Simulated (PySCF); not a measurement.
**Spin-rotation constants: SMILES Cc1pcc(Br)s1, C₄H₄BrPS**

Geometry:
```
atom   x (Å)   y (Å)   z (Å)
  C1  -2.112  -0.069   0.148
  C2  -0.626  -0.114   0.031
  P3   0.287  -1.546  -0.215
  C4   1.834  -0.693  -0.225
  C5   1.790   0.647  -0.056
 Br6   3.304   1.785  -0.030
  S7   0.241   1.379   0.151
  H8  -2.519  -1.072   0.046
  H9  -2.415   0.336   1.114
 H10  -2.545   0.565  -0.627
 H11   2.767  -1.216  -0.361
```

The calculation used GIAO CAM-B3LYP/pcSseg-1 magnetisability, rotational g tensor and spin-rotation constants, non-relativistic, gas phase (PySCF). Geometry: GFN2-xTB.

The calculation is non-relativistic, which matters for the atoms heavier than Zn.

Problem. Give the nuclear spin-rotation constants along the inertial axes (H = +C I·J) beside the isotropic shieldings.

Solution. Rotational constants 3.1610, 0.6550, 0.5444 GHz. A star marks the isotopologue with that one atom substituted, in its own axes.
```
atom  isotope  Caa (kHz)  Cbb (kHz)  Ccc (kHz)  mean (kHz)  σ (ppm)
  P3      31P      8.831      1.501      0.849       3.727     63.2
 Br6     79Br      1.080      1.822      1.176       1.359   1970.1
  H8       1H     -0.006     -0.039     -0.062      -0.035     28.7
  H9       1H     -0.324     -0.038     -0.009      -0.124     28.9
 H10       1H     -0.325     -0.037     -0.010      -0.124     28.9
 H11       1H     -0.130      0.040     -0.062      -0.051     24.1
  C1     13C*      0.444      0.105      0.076       0.209    164.2
  C2     13C*      2.215      0.282      0.097       0.865    -25.0
  C4     13C*      1.308      0.308      0.100       0.572     28.3
  C5     13C*      1.655      0.195      0.122       0.657     32.8
  S7     33S*      1.273      0.340      0.197       0.603    131.8
```
For the geometry as given, no vibrational averaging.

Problem. How do the rotational constants and the g tensor change when H8, H9, H10, H11 are replaced by deuterium?

Solution. Constants 2.9186, 0.6187, 0.5137 GHz; g -0.0451, -0.0119, 0.0015, against -0.0486, -0.0126, 0.0016 before.

Run time: the PySCF run behind this (11 atoms in its input) took 69 s (wall time) on one thread of Arm Neoverse N1, with a peak memory of 0.95 GiB. The host was shared with other jobs, which can slow a run.
